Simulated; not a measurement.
Task: All-electron atom: the americium ion Am4+ in [Hg] 5f7 6p4 (not the ground configuration). Calculated with a radial shooting solver on a logarithmic mesh with Libxc functionals: scalar-relativistic Kohn-Sham, LDA (Slater exchange, Perdew-Wang correlation), spin-polarised, spherical densities, point nucleus; open shells are filled with parallel spins first (spin-orbit coupling, left out, can overturn this in heavy ions). Some entries of the table are withheld. Estimate them.

orbital,occ.,eigenvalue (hartree),<r> (bohr)
1s up,1,-4616.045,0.01299
1s down,1,-4616.041,0.01299
2s up,1,-874.9789,0.05455
2s down,1,-874.9754,0.05454
2p up,3,-718.2036,0.05133
2p down,3,-718.1995,0.05133
3s up,1,-224.2252,0.1409
3s down,1,-224.1951,0.1409
3p up,3,-181.0852,0.1459
3p down,3,-181.0539,0.1459
3d up,5,-145.6458,0.1329
3d down,5,-145.6201,0.1329
4s up,1,-59.20949,0.3040
4s down,1,-59.18538,0.3040
4p up,3,-45.14580,0.3291
4p down,3,-45.12302,0.3291
4d up,5,-31.69174,0.3408
4d down,5,-31.66684,0.3407
4f up,7,-17.65468,0.3340
4f down,7,-17.62130,0.3338
5s up,1,-14.46304,0.6261
5s down,1,-14.36224,0.6245
5p up,3,-10.04368,0.7076
5p down,3,-9.91764,0.7052
5d up,5,-5.59078,0.8261
5d down,5,-5.43778,0.8219
6s up,1,-3.37760,1.360
6s down,1,-3.18937,1.369
6p up,3,(1),1.646
6p down,1,(2),1.677
5f up,7,(3),1.225
5f down,0,(4),1.244
6d up,0,-1.26607,2.229
7s up,0,-1.18349,2.872
6d down,0,-1.16159,2.337
7s down,0,-1.12669,2.965

Result: 
(1) 6p up eigenvalue (hartree): -2.28779
(2) 6p down eigenvalue (hartree): -2.12374
(3) 5f up eigenvalue (hartree): -1.58453
(4) 5f down eigenvalue (hartree): -1.40802

Timing: the calculation behind this took 0.37 s of wall time on one thread (processor not recorded).
